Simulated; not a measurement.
Geometry optimisation, DFT PBE, scalar-relativistic, plane waves, PAW.

Input:

```yaml
crystal:
  lattice:
    - [7.67918, 0.0, 0.0]
    - [0.0, 7.67918, 0.0]
    - [0.0, 0.0, 21.554362]
  atoms:
    - { symbol: H, position: [0.40939201, 0.0, 0.04639432] }
    - { symbol: H, position: [0.09060797, 0.0, 0.04639432] }
    - { symbol: H, position: [0.90939198, 0.0, 0.04639432] }
    - { symbol: H, position: [0.59060795, 0.0, 0.04639432] }
    - { symbol: H, position: [0.40939201, 0.49999998, 0.04639432] }
    - { symbol: H, position: [0.09060797, 0.49999998, 0.04639432] }
    - { symbol: H, position: [0.90939198, 0.49999998, 0.04639432] }
    - { symbol: H, position: [0.59060795, 0.49999998, 0.04639432] }
    - { symbol: Si, position: [0.24999999, 0.0, 0.08654861] }
    - { symbol: Si, position: [0.74999997, 0.0, 0.08654861] }
    - { symbol: Si, position: [0.24999999, 0.49999998, 0.08654861] }
    - { symbol: Si, position: [0.74999997, 0.49999998, 0.08654861] }
    - { symbol: Si, position: [0.24999999, 0.24999999, 0.1495289] }
    - { symbol: Si, position: [0.74999997, 0.24999999, 0.1495289] }
    - { symbol: Si, position: [0.24999999, 0.74999997, 0.1495289] }
    - { symbol: Si, position: [0.74999997, 0.74999997, 0.1495289] }
    - { symbol: Si, position: [0.0, 0.24999999, 0.21250919] }
    - { symbol: Si, position: [0.49999998, 0.24999999, 0.21250919] }
    - { symbol: Si, position: [0.0, 0.74999997, 0.21250919] }
    - { symbol: Si, position: [0.49999998, 0.74999997, 0.21250919] }
    - { symbol: Si, position: [0.0, 0.0, 0.27548948] }
    - { symbol: Si, position: [0.49999998, 0.0, 0.27548948] }
    - { symbol: Si, position: [0.0, 0.49999998, 0.27548948] }
    - { symbol: Si, position: [0.49999998, 0.49999998, 0.27548948] }
    - { symbol: Si, position: [0.24999999, 0.09690689, 0.33383034] }
    - { symbol: Si, position: [0.74999997, 0.09690689, 0.33383034] }
    - { symbol: Si, position: [0.24999999, 0.40309309, 0.33383034] }
    - { symbol: Si, position: [0.74999997, 0.40309309, 0.33383034] }
    - { symbol: H, position: [0.74999997, 0.03101975, 0.39687381] }
    - { symbol: H, position: [0.24999999, 0.46898023, 0.39687381] }
    - { symbol: H, position: [0.74999997, 0.46898023, 0.39687381] }
    - { symbol: Zr, position: [0.91666662, 0.65632672, 0.43816476], spin: 1.0 }
    - { symbol: Cl, position: [1.08333328, 0.98966004, 0.40615267] }
    - { symbol: Cl, position: [0.69005368, 0.48205664, 0.48344051] }
    - { symbol: Cl, position: [1.18091904, 0.54726642, 0.48344051] }
    - { symbol: Cl, position: [0.91666662, 0.65632672, 0.55554239] }
magnetization:
  spin_polarized: true
basis:
  ecutwfc: 420.0
kpoints:
  mp_grid: { grid: [2, 2, 1] }
hamiltonian:
  xc: pbe
  pseudopotentials: { kind: paw, paw: { folder: soft_1 } }
scf:
  occupations: { method: gaussian, width: 0.05 }
  lower_state_search: "off"
relax:
  f_tol: 0.03
  max_steps: 60
  adjacent_minimum: "off"
  constraints: [{ sites: [0, 1, 2, 3, 4, 5, 6, 7, 8, 9, 10, 11] }]
output:
  write_density: true
  write_potential: true
  elf: true
  volumetric_format: npy
```

Launched with:

```bash
$ dft run input.yaml --threads 4 --pin off --max-ram 10240MiB --backend cpu --events-out ev --progress --plain --runs-dir out
```

Where does it end, and by what steps?

It converged. The force dipped under the threshold on the way, but the program's further checks kept it going. Limits of this set-up: coarse k mesh, slab without dipole correction, no dispersion correction for a molecule that may bind weakly, a typed lattice constant that wasn't relaxed here. After 21 steps the energy has fallen by 5.910 eV; Zr32 moved furthest, 2.98 Å. Parted: Si25–Cl33 (2.18 → 4.34 Å), Si28–Zr32 (3.24 → 5.77 Å), H31–Zr32 (2.12 → 4.36 Å).

```
step  energy less start (eV)  largest force component (eV/Å)  accepted
   0                  0.0000                           2.756       yes
   1                 -1.8168                           1.988       yes
   2                 -2.7052                           1.008       yes
   3                 -3.1723                           0.773       yes
   4                 -3.5408                           0.619       yes
   5                 -3.8749                           0.652       yes
   6                 -4.3343                           0.891       yes
   7                 -4.7457                           0.506       yes
   8                 -5.0784                           0.853       yes
   9                 -5.3434                           0.353       yes
  10                 -5.5447                           0.188       yes
  11                 -5.6827                           0.148       yes
  12                 -5.7796                           0.086       yes
  13                 -5.8396                           0.055       yes
  14                 -5.8735                           0.040       yes
  15                 -5.8862                           0.164       yes
  16                 -5.9020                           0.075       yes
  17                 -5.9064                           0.047       yes
  18                 -5.9077                           0.048       yes
  19                 -5.9096                           0.045       yes
  20                 -5.9100                           0.016       yes
  21                 -5.9100                           0.016       yes
```

```xyz
36
Lattice="7.6792 0.0000 0.0000 0.0000 7.6792 0.0000 0.0000 0.0000 21.5544" Properties=species:S:1:pos:R:3
H 3.144 0.000 1.000
H 0.696 0.000 1.000
H 6.983 0.000 1.000
H 4.535 0.000 1.000
H 3.144 3.840 1.000
H 0.696 3.840 1.000
H 6.983 3.840 1.000
H 4.535 3.840 1.000
Si 1.920 0.000 1.865
Si 5.759 0.000 1.865
Si 1.920 3.840 1.865
Si 5.759 3.840 1.865
Si 1.920 1.918 3.166
Si 5.760 1.920 3.165
Si 1.920 5.759 3.277
Si 5.760 5.760 3.274
Si 0.004 1.922 4.485
Si 3.837 1.922 4.485
Si -0.002 5.756 4.687
Si 3.842 5.756 4.687
Si -0.005 0.087 5.959
Si 3.843 0.087 5.958
Si -0.003 3.746 5.963
Si 3.844 3.747 5.962
Si 1.919 0.736 7.123
Si 5.758 0.712 7.182
Si 1.921 3.137 7.175
Si 5.760 3.126 7.182
H 5.758 0.177 8.586
H 1.922 3.658 8.584
H 5.758 3.658 8.588
Zr 7.483 4.919 12.388
Cl 8.086 6.148 10.502
Cl 5.228 4.343 12.237
Cl 8.770 2.978 12.506
Cl 7.845 6.209 14.295
```

Whether the end is a true minimum wasn't checked by a vibrational analysis.

Run time: 8.1 min on 4 threads of Arm Neoverse V2, on a shared host, peak memory 3.1 GiB.
